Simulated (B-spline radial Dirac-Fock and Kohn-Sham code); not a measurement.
Atomic SCF run for Pu

ΔSCF core binding energies without Breit or QED terms, calculated with a B-spline atomic structure program. Keys: rel is the Hamiltonian (dirac, or spin-free x2c and nr, where L3 and M5 stand for the whole 2p and 3d shells), method is hf or an exchange,correlation pair (spin-unpolarised, also for the hole states), nuc the nuclear model, radius_factor scales its radius, rmax is the box in bohr, h the logarithmic mesh step, order the B-spline order, points the quadrature points per cell, c_factor scales the speed of light, and damp, ndamp, maxit and tol steer the iteration. The run stops when the commutator error falls below 10·tol·max(1, Z/10), or the numerical noise floor, and the energy has settled to about 1e-8 Ha; the virial ratio is −V/T.

Input (task.json):

```json
{"items": [{"Z": 94, "q": 0, "cfg": [[1, 0, 2], [2, 0, 2], [2, 1, 6], [3, 0, 2], [3, 1, 6], [3, 2, 10], [4, 0, 2], [4, 1, 6], [4, 2, 10], [4, 3, 14], [5, 0, 2], [5, 1, 6], [5, 2, 10], [5, 3, 6], [6, 0, 2], [6, 1, 6], [7, 0, 2]], "A": 244, "rrms": 5.8948, "do": "settings", "holes": ["K", "L3", "M5"],
  "settings": [{"rel": "dirac", "method": "hf", "nuc": "fermi", "radius_factor": 1.0, "rmax": 45.0, "h": 0.3, "order": 8, "points": 10, "c_factor": 0.528, "maxit": 58, "damp": 0.5, "ndamp": 3, "tol": 1e-08}]}]}
```

Command: `python xray2_run.py task.json out`

Ground-state iterations:

```
iter   energy (Ha)        error
   1   -32081.96184207  1.19e+01
   2   -32132.82357570  1.80e+00
   3   -32147.98475395  5.15e-01
   4   -32148.92178774  2.01e-01
   5   -32147.55817068  1.11e-01
   6   -32147.81229571  1.92e-01
   7   -32148.58005033  1.08e-01
   8   -32148.91376923  4.07e-02
   9   -32148.99443290  1.59e-02
  10   -32149.01301189  3.73e-03
  11   -32149.01448290  2.47e-03
  12   -32149.01468413  1.56e-03
  13   -32149.01480912  5.69e-04
  14   -32149.01482654  1.74e-04
  15   -32149.01482815  4.23e-05
  18   -32149.01482824  8.78e-08
```

The ground state converged in 18 iterations, with total energy -32149.01483 Ha, virial ratio 1.36030 and highest orbital energy -1.39 eV. ΔSCF binding energies: K (1s) 110118.3 eV, L3 (2p3/2) 19273.2 eV, M5 (3d5/2) 3592.4 eV.

Problem. One setting is unsound. Which, and why?

Solution. c_factor makes c so small that Zα exceeds 1, so any numbers that come out have no meaning. With the default settings (Dirac Hartree-Fock): The ground state converged in 12 iterations, with total energy -29655.85860 Ha, virial ratio 1.80880 and highest orbital energy -5.14 eV. ΔSCF binding energies: K (1s) 122578.1 eV, L3 (2p3/2) 18121.4 eV, M5 (3d5/2) 3787.9 eV.
